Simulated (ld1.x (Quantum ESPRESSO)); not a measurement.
## Cm (Z = 96): variants of one PAW potential

Base potential:

ld1.x (Quantum ESPRESSO) 7.5 input, shortened:

```
&input
   title='Cm', zed=96., rel=1, dft='REVPBE', iswitch=3,
   config='[Rn] 5f7 6d1 7s2 7p0'
 /
 &inputp
   pseudotype=3, lpaw=.true., tm=.true., lloc=-1, rcloc=3.10,
   nlcc=.true., new_core_ps=.true., rcore=1.10,
   which_augfun='PSQ', rmatch_augfun_nc=.true.
 /
8
7S  1  0   2.00   0.00  3.20  3.50  0.0
7S  1  0   0.00   0.35  3.20  3.50  0.0
6P  2  1   6.00   0.00  2.40  2.95  0.0
7P  3  1   0.00   0.00  2.40  2.95  0.0
6D  3  2   1.00   0.00  2.70  2.95  0.0
6D  3  2   0.00   2.40  2.70  2.95  0.0
5F  4  3   7.00   0.00  0.95  1.15  0.0
5F  4  3   0.00   2.95  0.95  1.15  0.0
 &test
   configts(1)='5f7 6p6 6d1 7s2 7p0'
 /
```

All-electron outer shells of the reference configuration (revPBE, scalar-relativistic, ld1.x):

```csv
shell,level (eV),outermost node (bohr),outermost maximum (bohr)
5d,-121.03,0.40,0.73
6s,-56.03,0.72,1.23
6p,-25.93,0.82,1.49
5f,-6.78,0.40,0.91
7s,-4.47,1.60,3.27
6d,-1.96,0.98,2.25
7p,-1.10,2.06,4.82
```

Cutoffs, loose and tight: the cutoffs (Ry, on a coarse ladder) from which the occupation-weighted sum of valence levels, in a spherical-Bessel basis at the reference potential, stays within 10 and 1 mRy of its value at 400 Ry. They do not see the model core or the augmentation charge, which bear on the density cutoff. Test errors are all-electron minus pseudo excitation energies from the reference, over the configurations 5f7 6p6 6d1 7s1 7p0; 5f7 6p6 6d1 7s0 7p0; 5f7 6p6 6d0 7s0 7p0; 5f7 6p6 6d1.5 7s1.5 7p0; 5f8 6p6 6d0 7s1 7p0; 5f7 6p6 6d2 7s1 7p0; 5f8 6p6 6d1 7s0 7p0. A dash means not determined; rows that change the core or the reference have their own tests. The largest error is taken over the tests solved by every variant that gives reliable tests at all: 5f7 6p6 6d0 7s0 7p0; 5f7 6p6 6d1 7s0 7p0; 5f7 6p6 6d1 7s1 7p0.

| change | outcome | cutoff, loose | cutoff, tight | bound ghosts | largest test error (meV) |
| --- | --- | --- | --- | --- | --- |
| base | generated | 140 Ry | 230 Ry | none | -24 |
| waves 6d (bound): rcut 1.82, rcutus 1.92 bohr; 6d channel at 2.4 Ry: rcut 1.82, rcutus 1.92 bohr | generated | 140 Ry | 230 Ry | none | -26 |
| waves 6d (bound): rcut 2.46, rcutus 2.60 bohr; 6d channel at 2.4 Ry: rcut 2.46, rcutus 2.60 bohr | generated | 140 Ry | 230 Ry | none | -25 |
| waves 6d (bound): rcut 2.70, rcutus 3.04 bohr; 6d channel at 2.4 Ry: rcut 2.70, rcutus 3.04 bohr | generated | 140 Ry | 230 Ry | none | -24 |
| waves 6d (bound): rcut 2.70, rcutus 3.52 bohr; 6d channel at 2.4 Ry: rcut 2.70, rcutus 3.52 bohr | generated | 140 Ry | 230 Ry | none | -22 |
| waves 6d (bound): rcut 2.70, rcutus 3.80 bohr; 6d channel at 2.4 Ry: rcut 2.70, rcutus 3.80 bohr | generated | 140 Ry | 230 Ry | none | -22 |
| waves 6d (bound): rcut 2.70, rcutus 4.30 bohr; 6d channel at 2.4 Ry: rcut 2.70, rcutus 4.30 bohr | generated | 140 Ry | 230 Ry | none | -22 |

Reading the sweep of the d radius (base included, trends over the rows without a ghost): The loose cutoff stays near 140 Ry.

Time and hardware: 7 timed runs behind this needed 2.4 to 3.5 s of wall time each (median 2.5 s), on one thread (processor not recorded).
